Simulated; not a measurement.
Results of a calculation; reference values are marked as such.
The einsteinium ion Es62+, configuration [Kr] 4d1. Level of theory: Dirac Kohn-Sham, PBE, spin-unpolarised, spherical densities, point nucleus; open shells are shared between the two j in proportion to 2j + 1 (a radial shooting solver on a logarithmic mesh with Libxc functionals).

Radial electron density D(r) = 4 pi r^2 rho(r):

```
   r/bohr * D(r) (the largest magnitude, 190, reaches the edge; | marks zero)
  0.00117 |           *
 0.001475 |               *
 0.001875 |                   *
 0.002384 |                         *
 0.003006 |                              *
 0.003821 |                                    *
 0.004819 |                                         *
 0.006127 |                                             *
 0.007788 |                                              *
 0.009822 |                                            *
  0.01249 |                                         *
  0.01575 |                                       *
  0.02002 |                                         *
  0.02545 |                                               *
  0.03209 |                                                     *
   0.0408 |                                                      *
  0.05186 |                                               *
  0.06541 |                                         *
  0.08315 |                                             *
   0.1049 |                                                  *
   0.1333 |                                          *
   0.1695 |                         *
   0.2137 |                *
   0.2717 |              *
   0.3454 |       *
   0.4356 | *
   0.5537 *
   0.6983 *
   0.8877 *
```

D(r) has 3 maxima, at r = 0.00760, 0.0368, 0.106 bohr, and minima at 0.0161, 0.0681 bohr, inside which lie 2.11, 10.82 electrons.

The run behind this needed 0.11 s on one thread (processor not recorded).
